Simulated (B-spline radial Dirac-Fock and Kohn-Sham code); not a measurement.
## Kohn-Sham estimates against Dirac-Fock for the levels of Am⁺

System: Am⁺, 1s2 2s2 2p6 3s2 3p6 3d10 4s2 4p6 4d10 4f14 5s2 5p6 5d10 5f5 6s2 6p6 6d2 7s1 (an excited configuration).

The density-functional columns are spherical, spin-unpolarised Dirac-Kohn-Sham results without Breit or QED terms: −ε is minus the orbital energy of the initial state and ΔSCF the difference of two total energies. The reference in the last column comes from Dirac-Fock ΔSCF + Breit + QED. All numbers are from an atomic code on a B-spline grid, in eV; a selection of levels is shown. The Kohn-Sham columns are given as differences from the reference. For the 1s level of heavy atoms much of the gap between ΔSCF and the reference is the Breit and QED part, -824.5 eV here; for other levels the error of the functional can be larger.

```
level  PBE −ε − DF  PBE ΔSCF − DF  Dirac-Fock
    K       +102.3         +917.5    124990.3
   L1       -170.0          -14.0     23834.4
   L2        -97.9         +108.5     22971.6
   L3       -151.4           +4.8     18531.0
   M1       -115.3          -68.5      6162.1
   M2        -91.3          -40.2      5771.3
   M3        -95.0          -52.1      4730.9
   M4        -70.5          -18.1      4121.1
   M5        -73.9          -24.1      3916.4
   N1        -69.3          -48.9      1649.8
   N2        -59.1          -38.6      1471.4
   N3        -57.7          -39.3      1193.3
   N4        -43.2          -24.6       910.0
   N5        -43.0          -24.9       859.4
   N6        -21.9           -2.9       484.5
   N7        -22.3           -3.6       471.5
   O1        -27.4          -17.3       394.4
   O2        -21.6          -11.7       321.4
   O3        -22.2          -13.2       253.8
   O4        -11.1           -2.7       143.5
   O5        -11.1           -2.9       133.3
 O6,7         -4.0           +2.5       19.85
   P2         -5.2           +0.5       48.12
   P3         -4.8           +0.4       36.08
 P4,5         -2.7           +1.1       11.72
   Q1         -1.7           +1.3       12.02
```

Values without a named source are computed, but for edge energies of neutral atoms, which are taken from tables.
